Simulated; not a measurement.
The first iterations of a band of BCl₂H₅OSi (10 atoms, charge 0, multiplicity 1).

Level of theory: RKS PBE0-D4/def2-SVP.

- movable images: 7
- climbing image: yes
- spring: 5.0 eV/Å²
- optimiser: quadratic models (default)
- start path: through a guess of the saddle point
- force threshold: 0.05 eV/Å
- iteration limit: 60
- end points: relaxed

First end point:

```xyz
10
Properties=species:S:1:pos:R:3
B 0.093 -0.099 0.170
H 0.661 0.470 1.069
Cl 1.203 -0.655 -1.186
Cl -1.423 0.744 -0.405
O -0.417 -1.498 0.761
Si -0.527 -2.943 -0.239
H 0.803 -3.583 -0.290
H -1.468 -3.745 0.594
H -1.134 -2.622 -1.549
H -1.145 -1.350 1.383
```

Last end point:

```xyz
10
Properties=species:S:1:pos:R:3
B 0.203 -0.429 -0.712
H -0.668 -0.211 2.245
Cl 1.555 0.683 -0.808
Cl -1.444 0.210 -0.841
O 0.417 -1.734 -0.549
Si -0.646 -3.046 -0.409
H 0.216 -4.241 -0.228
H -1.526 -2.845 0.774
H -1.451 -3.160 -1.656
H -0.012 -0.508 2.490
```

| iteration | highest image above the first end (eV) | largest band force component (eV/Å) |
| --- | --- | --- |
| 1 | 3.110 | 6.364 |
| 2 | 1.962 | 3.961 |
| 3 | 1.239 | 2.205 |
| 4 | 1.163 | 3.461 |
| 5 | 1.083 | 1.022 |
| 6 | 0.808 | 1.143 |
| 7 | 0.648 | 0.941 |
| 8 | 0.648 | 1.249 |

Question: Does the band converge within its limit, and where does its top end?

Answer: The run converged. It ended after 26 iterations with the highest image 1.116 eV above the first end. The profile has 2 maxima (images 2, 5) with wells between them (image 3): this band takes more than one step, which may be the mechanism or a detour left from its start path. Neighbouring images differ by up to 1.5 eV, so the band resolves the path poorly. A vibrational analysis at the climbing image gives one clearly imaginary mode, 1412i cm⁻¹: a first-order saddle point. The orbitals stay closed-shell, which can raise the energy where a bond breaks towards radicals; this wasn't checked here.

Time of the run: 9.3 min on 2 threads of Arm Neoverse V1, on a shared host, peak memory 0.26 GiB.
